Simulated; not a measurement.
Mc, configuration [Rn] 5f14 6d9.5 7s1 7p4.5 (fractional occupations, a model configuration).

Method: scalar-relativistic Kohn-Sham, PBE, spin-polarised, spherical densities, finite nucleus; open shells are filled with parallel spins first (spin-orbit coupling, left out, can overturn this in heavy ions); Fermi nuclear charge, rms radius 6.1 fm (estimated from 0.836 A^(1/3) + 0.57 fm); computed with a radial shooting solver on a logarithmic mesh with Libxc functionals.

Energy parts (Ry):
| part | energy |
|---|---|
| total | -100851.3599 |
| kinetic | 136858.8162 |
| electron-nucleus | -271744.1041 |
| Hartree | 35470.6662 |
| exchange-correlation | -1436.7381 |

Orbitals (lengths in bohr, moments of r in powers of bohr; r(max) is where P^2 peaks):
| orbital | occ. | eigenvalue (Ry) | <r> | r(max) |
|---|---|---|---|---|
| 1s up | 1 | -15203.78 | 0.009300 | 0.004877 |
| 1s down | 1 | -15203.78 | 0.009300 | 0.004877 |
| 2s up | 1 | -3138.322 | 0.03910 | 0.03246 |
| 2s down | 1 | -3138.318 | 0.03910 | 0.03246 |
| 2p up | 3 | -2309.607 | 0.04012 | 0.03070 |
| 2p down | 3 | -2309.604 | 0.04012 | 0.03070 |
| 3s up | 1 | -847.3165 | 0.1025 | 0.09458 |
| 3s down | 1 | -847.3138 | 0.1025 | 0.09459 |
| 3p up | 3 | -627.1269 | 0.1131 | 0.1042 |
| 3p down | 3 | -627.1243 | 0.1131 | 0.1042 |
| 3d up | 5 | -500.9921 | 0.1048 | 0.08664 |
| 3d down | 5 | -500.9890 | 0.1048 | 0.08664 |
| 4s up | 1 | -245.9301 | 0.2186 | 0.2100 |
| 4s down | 1 | -245.9260 | 0.2186 | 0.2100 |
| 4p up | 3 | -174.7862 | 0.2478 | 0.2376 |
| 4p down | 3 | -174.7822 | 0.2478 | 0.2376 |
| 4d up | 5 | -126.8621 | 0.2562 | 0.2407 |
| 4d down | 5 | -126.8576 | 0.2562 | 0.2407 |
| 4f up | 7 | -83.39830 | 0.2425 | 0.2023 |
| 4f down | 7 | -83.39398 | 0.2425 | 0.2023 |
| 5s up | 1 | -66.05429 | 0.4293 | 0.4171 |
| 5s down | 1 | -66.04655 | 0.4293 | 0.4171 |
| 5p up | 3 | -42.21681 | 0.5004 | 0.4818 |
| 5p down | 3 | -42.20938 | 0.5004 | 0.4818 |
| 5d up | 5 | -24.57487 | 0.5622 | 0.5289 |
| 5d down | 5 | -24.56624 | 0.5622 | 0.5289 |
| 5f up | 7 | -8.56268 | 0.6556 | 0.5767 |
| 5f down | 7 | -8.55063 | 0.6552 | 0.5766 |
| 6s up | 1 | -13.30164 | 0.8613 | 0.8168 |
| 6s down | 1 | -13.28077 | 0.8608 | 0.8167 |
| 6p up | 3 | -6.63707 | 1.075 | 0.9936 |
| 6p down | 3 | -6.60214 | 1.072 | 0.9930 |
| 6d up | 5 | -1.88794 | 1.449 | 1.247 |
| 6d down | 4.5 | -1.81948 | 1.438 | 1.242 |
| 7s up | 1 | -1.58309 | 2.007 | 1.787 |
| 7s down | 0 | -1.47513 | 2.005 | 1.778 |
| 7p up | 3 | -0.43915 | 3.012 | 2.525 |
| 7p down | 1.5 | -0.34673 | 3.135 | 2.562 |

The highest occupied level is 7p down at -4.718 eV. The configuration is held as typed, so some empty levels lie below it. The density falls to 0.001 e/bohr^3 at r = 4.98 bohr. Summed over all electrons, <r^2> = 99.54 bohr^2, which gives a Langevin (diamagnetic) susceptibility term of -78.8 x 10^-6 cm^3/mol. Spin moment in Bohr magnetons: 3.

Timing: the run behind this took 0.54 s on one thread (processor not recorded).
